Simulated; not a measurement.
`FC(F)=CC(F)F` + `C[SiH3]` → `C[SiH2]C=C(F)F` + `FCF`  (formal exchange of groups at a C–C bond)

Gas-phase electronic energies from the program, PBE0-D4/def2-TZVP geometries. CCSD(T)/CBS adds triple-zeta CCSD(T) − MP2 to the extrapolated MP2 energy (def2 sets, frozen cores). This one scheme is used for every species. DFT in def2-TZVPP. Each species was taken in one conformer, which may not be the lowest.

```tsv
level	ΔE (kJ/mol)
PBE0-D4	-33.9
ωB97X-V	-32.1
ωB97M-V	-33.9
HF/CBS(def2)	-32.3
```

Task: What does CCSD(T)/CBS give? (An estimate is asked.)

Result: The calculation gave: -37.3 kJ/mol. The listed levels differ from it by 3.4, 5.2, 3.4, 5.0 kJ/mol.

Largest T1 diagnostic among the species: 0.012.

In def2-TZVPP, CCSD(T) changes the Hartree–Fock value by −3.4 kJ/mol (the triples alone add −0.4 kJ/mol) and MP2 changes it by −8.3 kJ/mol. The D4 term adds −3.5 kJ/mol with B3LYP and −2.1 kJ/mol with PBE0; it sums over pairs of atoms, weighted by their polarisabilities, and B3LYP, whose exchange is more repulsive, gets the larger term.

CCSD(T)/CBS has its own doubt, a few kJ/mol and more with outer-core shells, so smaller differences from it don't rank the levels.

B3LYP here is the variant with VWN-RPA as its local correlation; programs differ in this.

Wall times of runs on species here (5 to 12 atoms): PBE0-D4/def2-TZVPP single point (4 runs), 0.45 to 6 s each; CCSD(T)/def2-TZVPP single point (4 runs), 2.5 s to 9.4 min each. They ran on 2 to 4 threads of various Arm Neoverse processors (where recorded). Some hosts were shared, and the program was a development build.
